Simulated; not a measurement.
Valence configurations of Sg+ (all share [Rn]). Calculated with a radial shooting solver on a logarithmic mesh with Libxc functionals: scalar-relativistic Kohn-Sham, PBE, spin-polarised, spherical densities, finite nucleus; open shells are filled with parallel spins first (spin-orbit coupling, left out, can overturn this in heavy ions); Fermi nuclear charge, rms radius 5.97 fm (estimated from 0.836 A^(1/3) + 0.57 fm). Energies are relative to 5f14 6d3 7s2; eigenvalues in eV for spin up.

valence               E (eV)  moment (Bohr magnetons)    e(5f)    e(6d)    e(7p)    e(7s)
5f14 6d3 7s2           0.000                        3  -38.953  -12.561        -  -14.795
5f14 6d2.5 7s2 7p0.5   2.841                        3  -40.817  -13.809   -7.844  -15.747
5f14 6d3 7p2          13.824                        5  -42.616  -15.647   -9.135        -
5f14 6d5               3.024                        5  -35.633  -10.964        -        -
5f14 6d3 7s1.5 7p0.5   2.938                        4  -39.890  -13.453   -7.780  -15.604
5f12 6d3 7s2 7p2      78.323                        7  -59.010  -20.782  -10.160  -19.865
5f14 6d4 7s1           0.280                        5  -37.179  -11.858        -  -14.493
5f14 6d3 7s1 7p1       5.689                        5  -40.766  -14.284   -8.295  -16.336
5f13 6d4 7s2          28.023                        5  -45.005  -14.012        -  -15.448
5f14 6d2 7s2 7p1       5.968                        3  -42.686  -15.032   -8.496  -16.666

NIST lists [Rn] 5f14 6d3 7s2 as the ground configuration; this level of theory agrees among the configurations tried. The energies are those of spherical high-spin densities, not of single terms.

Timing: 10 timed runs behind this took 0.46 to 0.49 s of wall time each (median 0.48 s), on one thread (processor not recorded).
